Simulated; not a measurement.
Values are calculated unless marked as measured or tabulated.
Correlation energies from several functionals, in hartree. Species: Hg [Hg]; U88+ [He] 2s2. Level of theory: non-relativistic Kohn-Sham, PBE, spin-polarised, spherical densities, point nucleus (a radial shooting solver on a logarithmic mesh with Libxc functionals). Every spin shell is full or empty, so the densities are truly spherical. Functionals are evaluated on that one density, not self-consistently.

functional       Hg       U88+
PW92        -8.3220   -0.59568
PZ          -8.3288   -0.59868
Chachiyo    -8.2303   -0.59384
PBE         -4.9026   -0.11323
LYP         -4.3443   -0.14476
P86         -5.5101   -0.48821
PW91        -5.2576   -0.16936
OP (B88)    -4.2556   -0.17595
SCAN        -4.9442   -0.12441
r2SCAN      -4.9599   -0.12490
Tao-Mo      -4.7931  -0.092050

Of two timed runs behind this, the shorter took 0.07 s of wall time and the longer 0.34 s, on one thread (processor not recorded).
